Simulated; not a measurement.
Values are calculated unless marked as measured or tabulated.
Q: Ionisation of Es3+, [Rn] 5f10, to Es4+, [Rn] 5f9, under several functionals. Scalar-relativistic Kohn-Sham, spin-polarised, spherical densities, finite nucleus; open shells are filled with parallel spins first (spin-orbit coupling, left out, can overturn this in heavy ions); a radial shooting solver on a logarithmic mesh with Libxc functionals. The NIST Atomic Spectra Database gives 38.8 eV (semi-empirical). Rank these functionals by the error of their Delta-SCF ionisation energy: XLYP; RPBE; LDA (Slater exchange, Perdew-Zunger correlation); PBE; PBEsol; OLYP.

A: From best to worst: XLYP 40.259 eV (+1.459); RPBE 40.366 eV (+1.566); PBE 40.435 eV (+1.635); PBEsol 40.503 eV (+1.703); OLYP 40.702 eV (+1.902); LDA (Slater exchange, Perdew-Zunger correlation) 40.847 eV (+2.047). Open shells are spherical and high-spin; term and fine-structure splittings are not resolved. Spin-orbit splitting is averaged out at the scalar-relativistic level.

Cost: 12 timed runs behind this took 0.31 to 0.35 s of wall time each (median 0.33 s), on one thread of Intel Xeon Platinum 8559C. The hosts were shared, so the times are rough.
